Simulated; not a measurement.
Removal energies from the berkelium ion Bk8+, [Rn] 5f3, by Delta-SCF beside the eigenvalue of the level emptied. Method: scalar-relativistic Kohn-Sham, LDA (Slater exchange, Perdew-Wang correlation), spin-polarised, spherical densities, finite nucleus; Fermi nuclear charge, rms radius of each element as measured or else 0.836 A^(1/3) + 0.57 fm; computed with a radial shooting solver on a logarithmic mesh with Libxc functionals. Open shells are filled with parallel spins first.

removed from         final configuration  Delta-SCF (eV)  -eigenvalue (eV)
5f                              [Rn] 5f2          133.58            123.28
6p                          [Hg] 5f3 6p5          134.63            127.20
6s            [Xe] 4f14 5d10 5f3 6s1 6p6          174.19            165.73
5d             [Xe] 4f14 5d9 5f3 6s2 6p6          258.81            247.06

Timing: 5 timed runs behind this took 0.23 to 0.27 s of wall time each (median 0.25 s), on one thread (processor not recorded).
